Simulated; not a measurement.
Reaction (ligand exchange at the Al–S bond): `[AlH2][S][AlH][SiH3]` + `[SiH3][SeH]` → `[AlH2][Se][SiH3]` + `[SiH3][AlH][SH]`

Computed with an electronic-structure code on PBE0-D4/def2-TZVP structures; ΔE is electronic, products minus reactants. CCSD(T)/CBS is the MP2 limit (def2-TZVPP, def2-QZVPP) plus CCSD(T) − MP2 in def2-TZVPP, frozen cores. Functionals use def2-TZVPP. For Se outer-core shells are correlated without core-valence functions, which leaves a few kJ/mol of doubt a bond. Scalar relativity is left out up to krypton. One conformer a species, not always the lowest. Close contacts that the SMILES don't draw, and that count in the energies: H···Al 2.01 Å in `[AlH2][S][AlH][SiH3]`.

CCSD(T)/CBS gives -4.5 kJ/mol.

Q: Another level gave -5.5 kJ/mol. Which?
A. CCSD(T)/def2-TZVPP
B. CAM-B3LYP/def2-TZVPP
C. HF/def2-TZVPP
D. r2SCAN0-D4/def2-TZVPP

A: A. CCSD(T)/def2-TZVPP -5.5, r2SCAN0-D4 0.3, CAM-B3LYP -12.4, HF/def2-TZVPP -28.6 kJ/mol.

Largest T1 diagnostic among the species: 0.013.

The D4 term adds +6.8 kJ/mol with B3LYP and +3.5 kJ/mol with PBE0; it sums over pairs of atoms, weighted by their polarisabilities, and B3LYP, whose exchange is more repulsive, gets the larger term. Leaving LDA and LC-ωPBE aside and taking each functional with its dispersion term where it has one, the values, not all of them listed here, spread over 14.0 kJ/mol, from B2PLYP to PBE-D4. LDA lies +13.8 kJ/mol from PBE without D4. In def2-TZVPP, CCSD(T) changes the Hartree–Fock value by +23.1 kJ/mol (the triples alone add +4.0 kJ/mol) and MP2 changes it by +23.3 kJ/mol.

B3LYP here is the variant with VWN-RPA as its local correlation; programs differ in this.

CCSD(T)/CBS has its own doubt, a few kJ/mol and more with outer-core shells, so smaller differences from it don't rank the levels.

Wall-clock times of runs on species here (6 to 10 atoms): PBE-D4/def2-TZVPP single point (4 runs), 1.1 to 6 s each; PBE0-D4/def2-TZVPP single point (4 runs), 1.4 to 8.5 s each; r2SCAN0-D4/def2-TZVPP single point (4 runs), 2.1 to 14 s each; MP2/def2-QZVPP single point (4 runs), 7.5 to 48 s each; CCSD(T)/def2-TZVPP single point (4 runs), 10 s to 10 min each; PBE0-D4/def2-TZVP vibrational analysis (4 runs), 33 s to 4.4 min each. They ran on 2 threads of Arm Neoverse V1 or Arm Neoverse V2 (where recorded). Some hosts were shared, and the program was a development build.
